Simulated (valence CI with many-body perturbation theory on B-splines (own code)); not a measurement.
Results of a calculation; reference values are marked as such.
## Energy levels of Bk⁶⁴⁺

Level of theory: relativistic CI+MBPT: five valence electrons over a frozen Dirac-Fock core [Ar] 3d10, radial functions for each j: 9 s, 9 p, 8 d, 6 f, 3 g, 1 h, with the one-electron correlation potential Σ1, the two-electron term Σ2, the three-electron term Σ3, Breit, model QED; selected CI, second order for the rest (own B-spline code, finite nucleus).

No measured spectrum was set against this ion. As an estimate, large intervals hold to a few tenths of a per cent, small ones and those within an open d or f shell to about a per cent. Among the levels kept, up to 520 cm⁻¹ of a level comes from second order outside the variational space, and about a tenth of that is noise between levels of different J, which matters for small intervals.

Levels 46 to 60 of 60, with energies above the lowest level, (4s^2 4p1/2^2 4p3/2) J=3/2. "Leading %" is the weight of the configuration and term that name the level; weights of strongly mixed levels are sums over their largest components and can fall short. In the jj column 3d3/2^4 stands for four electrons in 3d with j = 3/2.

```
No.  Configuration  Term    J  E (eV)  Leading %                     Leading jj     Second component
 46     4s2.4p.4d2   4G°  7/2   973.3         47  4s^2 4p1/2 4d3/2 4d5/2 (88 %)  13 % 4s2.4p.4d2 2G°
 47     4s2.4p.4d2   2D°  5/2   975.9         22  4s^2 4p1/2 4d3/2 4d5/2 (90 %)  18 % 4s2.4p.4d2 4F°
 48     4s2.4p.4d2   2H°  9/2   977.1         46  4s^2 4p1/2 4d3/2 4d5/2 (80 %)  25 % 4s2.4p.4d2 2G°
 49     4s2.4p.4d2   4D°  3/2   980.3         40  4s^2 4p1/2 4d3/2 4d5/2 (95 %)  19 % 4s2.4p.4d2 2D°
 50         4s.4p4    4P  3/2   981.7         79        4s 4p1/2 4p3/2^3 (95 %)       14 % 4s.4p4 2D
 51     4s2.4p.4d2   4P°  1/2   982.4         49  4s^2 4p1/2 4d3/2 4d5/2 (98 %)  27 % 4s2.4p.4d2 4D°
 52         4s.4p4    2D  5/2   994.9         66        4s 4p1/2 4p3/2^3 (95 %)       29 % 4s.4p4 4P
 53     4s2.4p2.4f   4G°  7/2   998.4         29  4s^2 4p1/2 4p3/2 4f5/2 (55 %)  11 % 4s2.4p2.4f 2G°
 54     4s2.4p2.4f   4G°  5/2   998.6         34  4s^2 4p1/2 4p3/2 4f5/2 (79 %)  25 % 4s2.4p2.4f 2D°
 55     4s2.4p2.4f   2G°  7/2   999.6         47  4s^2 4p1/2 4p3/2 4f5/2 (77 %)  11 % 4s2.4p2.4f 4G°
 56     4s2.4p2.4f   2F°  5/2  1001.6         25  4s^2 4p1/2 4p3/2 4f5/2 (49 %)  11 % 4s2.4p.4d2 4F°
 57     4s2.4p2.4f   4F°  3/2  1001.6         68  4s^2 4p1/2 4p3/2 4f5/2 (96 %)  14 % 4s2.4p2.4f 2D°
 58     4s2.4p.4d2   2P°  3/2  1010.1         20  4s^2 4p1/2 4d3/2 4d5/2 (72 %)  19 % 4s2.4p.4d2 4D°
 59         4s.4p4    2P  1/2  1010.9         60        4s 4p1/2 4p3/2^3 (93 %)       33 % 4s.4p4 4P
 60         4s.4p4    2D  3/2  1012.1         44        4s 4p1/2 4p3/2^3 (92 %)       43 % 4s.4p4 2P
```

Where two levels of one J and parity lie close, their mixing, g and order are uncertain.

The run behind this needed 4.3 min of wall time on one thread of Arm Neoverse V1. The host was shared with other jobs.
